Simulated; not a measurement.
Results of a calculation; reference values are marked as such.
All-electron atom: the livermorium ion Lv4+ in [Rn] 5f14 6d10 7s1 7p(1/2: 1, 3/2: 0) (not the ground configuration).

Level of theory: Dirac Kohn-Sham, BLYP, spin-unpolarised, spherical densities, finite nucleus; Fermi nuclear charge, rms radius 6.12 fm (estimated from 0.836 A^(1/3) + 0.57 fm) (a radial shooting solver on a logarithmic mesh with Libxc functionals).

Energy parts (hartree):
part                        energy
total                  -52237.6600
kinetic                 77912.1967
electron-nucleus      -147570.5491
Hartree                 18178.3533
exchange-correlation     -757.6609

Orbitals (lengths in bohr, moments of r in powers of bohr; <r^-3> diverges for s and p1/2):
| orbital | occ. | eigenvalue (hartree) | <r^-3> | <r> | <r^4> | small-component weight |
|---|---|---|---|---|---|---|
| 1s1/2 | 2 | -7755.381 | - | 0.009154 | 4.950e-08 | 2.26e-01 |
| 2s1/2 | 2 | -1605.685 | - | 0.03748 | 5.758e-06 | 5.63e-02 |
| 2p1/2 | 2 | -1571.680 | - | 0.02864 | 2.895e-06 | 5.74e-02 |
| 2p3/2 | 4 | -1082.135 | 85130 | 0.04280 | 9.977e-06 | 4.19e-02 |
| 3s1/2 | 2 | -435.1430 | - | 0.1000 | 0.0002101 | 1.98e-02 |
| 3p1/2 | 2 | -417.0525 | - | 0.09192 | 0.0001660 | 2.00e-02 |
| 3p3/2 | 4 | -297.9403 | 23560 | 0.1172 | 0.0004036 | 1.54e-02 |
| 3d3/2 | 4 | -268.1941 | 4280 | 0.09963 | 0.0002406 | 1.53e-02 |
| 3d5/2 | 6 | -248.8424 | 2751 | 0.1063 | 0.0002987 | 1.44e-02 |
| 4s1/2 | 2 | -127.7890 | - | 0.2148 | 0.003929 | 7.80e-03 |
| 4p1/2 | 2 | -118.5886 | - | 0.2096 | 0.003720 | 7.77e-03 |
| 4p3/2 | 4 | -84.24601 | 7028 | 0.2552 | 0.007928 | 5.99e-03 |
| 4d3/2 | 4 | -69.65486 | 1258 | 0.2462 | 0.007401 | 5.75e-03 |
| 4d5/2 | 6 | -64.34450 | 777.0 | 0.2579 | 0.008812 | 5.41e-03 |
| 4f5/2 | 6 | -45.25121 | 213.9 | 0.2368 | 0.006996 | 5.05e-03 |
| 4f7/2 | 8 | -43.67041 | 192.1 | 0.2423 | 0.007584 | 4.90e-03 |
| 5s1/2 | 2 | -35.60235 | - | 0.4224 | 0.05537 | 3.02e-03 |
| 5p1/2 | 2 | -31.35831 | - | 0.4270 | 0.05919 | 2.93e-03 |
| 5p3/2 | 4 | -21.25965 | 2062 | 0.5146 | 0.1238 | 2.20e-03 |
| 5d3/2 | 4 | -15.00683 | 337.9 | 0.5396 | 0.1579 | 1.95e-03 |
| 5d5/2 | 6 | -13.61673 | 204.2 | 0.5645 | 0.1890 | 1.81e-03 |
| 5f5/2 | 6 | -6.15159 | 43.83 | 0.6344 | 0.3480 | 1.38e-03 |
| 5f7/2 | 8 | -5.83779 | 38.73 | 0.6492 | 0.3823 | 1.33e-03 |
| 6s1/2 | 2 | -8.36061 | - | 0.8442 | 0.8725 | 9.59e-04 |
| 6p1/2 | 2 | -6.73724 | - | 0.8897 | 1.102 | 8.65e-04 |
| 6p3/2 | 4 | -4.42433 | 445.6 | 1.104 | 2.631 | 5.77e-04 |
| 6d3/2 | 4 | -2.47969 | 53.55 | 1.333 | 6.090 | 3.91e-04 |
| 6d5/2 | 6 | -2.26562 | 30.96 | 1.413 | 7.703 | 3.48e-04 |
| 7s1/2 | 1 | -2.10482 | - | 1.859 | 20.64 | 2.12e-04 |
| 7p1/2 | 1 | -1.66511 | - | 2.079 | 32.93 | 1.68e-04 |
| 7p3/2 | 0 | -1.29366 | 72.66 | 2.571 | 74.97 | 1.12e-04 |

The highest occupied level is 7p1/2 at -45.310 eV. The density falls to 0.001 e/bohr^3 at r = 3.45 bohr. The electron density at the nucleus is 5.053e+07 e/bohr^3.

Cost: the calculation behind this needed 0.2 s on one thread (processor not recorded).
